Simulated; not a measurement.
All-electron atom: N+ in [He] 2s2 2p2. Calculated with a radial shooting solver on a logarithmic mesh with Libxc functionals: non-relativistic Kohn-Sham, PBE, spin-polarised, spherical densities, point nucleus; open shells are filled with parallel spins first.

X-ray form factor f0, the Fourier transform of the density (f0(0) = 6):

sin(theta)/lambda (1/angstrom)  f0 (electrons)
0.05                                     5.859
0.1                                      5.468
0.15                                     4.915
0.2                                      4.299
0.25                                     3.703
0.3                                      3.179
0.4                                      2.408
0.5                                      1.954
0.6                                      1.701
0.8                                      1.442
1                                        1.263
1.25                                     1.047
1.5                                      0.843
2                                        0.526

The run behind this needed 0.07 s of wall time on one thread (processor not recorded).
